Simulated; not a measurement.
A set of 12 reactions (ligand exchange), with CCSD(T)/CBS values in kJ/mol:

```csv
reaction,ΔE
`[NH2][Cd][SH]` + HCl → `[SH][Cd][Cl]` + NH₃,-133.5
`C[CH2][Ga]([F])[SH]` + H₂S → `[F][Ga]([SH])[SH]` + `CC`,-91.8
`[Cl][SnH2][SeH]` + CH₃OH → `C[O][SnH2][SeH]` + HCl,68.5
`B[SiH](F)F` + `OCO[SiH3]` → `BOCO[SiH3]` + `F[SiH2]F`,-180.0
`C[CH2][Al]([F])[F]` + HBr → `[F][Al]([F])[Br]` + `CC`,-158.9
`OC(O)(O)[SiH3]` + `[OH][Al]([Cl])[Cl]` → `[SiH3][O][Al]([Cl])[Cl]` + `OC(O)O`,-140.0
`BF` + `O[SiH](O)F` → `BO[SiH](O)F` + H–F,9.6
`[Cl][AlH][GeH3]` + NH₃ → `[NH2][AlH][Cl]` + GeH₄,-69.4
`[CH3][GeH2][F]` + `O[SiH3]` → `[F][GeH2][O][SiH3]` + CH₄,-64.1
`FBS` + `C[Si](C)(C)O` → `C[Si](C)(C)OBF` + H₂S,-79.3
`N[SiH2][SiH](F)[SiH3]` + `[AlH2][SH]` → `N[SiH2][S][AlH2]` + `F[SiH2][SiH3]`,-84.1
`C[O][Mg][CH3]` + NH₃ → `[CH3][Mg][NH2]` + CH₃OH,67.8
```

Program: an electronic-structure code. Geometries: PBE0-D4/def2-TZVP. ΔE: electronic, gas phase. CCSD(T)/CBS is the MP2 limit (def2-TZVPP, def2-QZVPP) plus CCSD(T) − MP2 in def2-TZVPP, frozen cores. This one scheme is used for every species. Functionals use def2-TZVPP. def2 core potentials past Kr. For Br, Cd, Ga, Ge, Mg, Se, Sn outer-core shells are correlated without core-valence functions, which leaves a few kJ/mol of doubt a bond. Scalar relativity is left out up to krypton. Each species was taken in one conformer, which may not be the lowest.

Task: Give the mean, mean absolute and largest difference (level minus CCSD(T)/CBS, kJ/mol) for: r2SCAN-D4, ωB97X-V, PBE, r2SCAN, PBE0, HF/def2-TZVPP, MP2/def2-TZVPP, SCS-MP2/def2-TZVPP, CCSD(T)/def2-TZVPP, HF/def2-QZVPP, SCS-MP2/def2-QZVPP, HF/CBS(def2), MP2/CBS(def2), CCSD/CBS(def2). (An estimate is asked.)

Result: Computed: 
| level | mean | mean absolute | largest |
| --- | --- | --- | --- |
| r2SCAN-D4 | 1.0 | 3.2 | -8.9 |
| ωB97X-V | 0.7 | 3.2 | 7.4 |
| PBE | 8.4 | 10.1 | 19.0 |
| r2SCAN | 1.1 | 3.6 | -9.9 |
| PBE0 | 4.6 | 7.0 | 11.3 |
| HF/def2-TZVPP | -10.2 | 15.6 | -36.3 |
| MP2/def2-TZVPP | -2.5 | 5.0 | 11.0 |
| SCS-MP2/def2-TZVPP | -3.3 | 5.4 | -9.9 |
| CCSD(T)/def2-TZVPP | -0.3 | 3.1 | 8.2 |
| HF/def2-QZVPP | -10.8 | 16.2 | -38.4 |
| SCS-MP2/def2-QZVPP | -3.4 | 4.5 | -9.3 |
| HF/CBS(def2) | -10.9 | 16.3 | -38.7 |
| MP2/CBS(def2) | -2.2 | 3.7 | -11.3 |
| CCSD/CBS(def2) | -0.9 | 2.1 | -5.7 |

The largest T1 diagnostic in the set is 0.014, for `[NH2][Cd][SH]` (customary mark 0.02).

CCSD(T)/CBS is a level of theory with its own doubt, and the functionals carry their triple-zeta basis error, so these figures describe this set and don't rank the functionals.

Wall times of runs on species here (2 to 17 atoms): PBE0-D4/def2-TZVPP single point (42 runs), 0.15 to 9 s each on 2 to 4 threads, plus one NVIDIA H100 GPU for one of the runs; wB97X-V/def2-TZVPP single point (42 runs), 0.4 to 19 s each on 2 to 4 threads, plus one NVIDIA H100 GPU for one of the runs; PBE0-D4/def2-TZVP relaxation (42 runs), 0.6 s to 3.4 min each on 2 to 4 threads, plus one NVIDIA H100 GPU for 3 of the runs; PBE0-D4/def2-TZVP vibrational analysis (39 runs), 1.2 s to 7.6 min each on 2 to 4 threads, plus one NVIDIA H100 GPU for 2 of the runs. They ran on various AMD EPYC, Arm Neoverse and Intel Xeon processors (where recorded). Some hosts and some GPUs were shared, and the program was a development build.
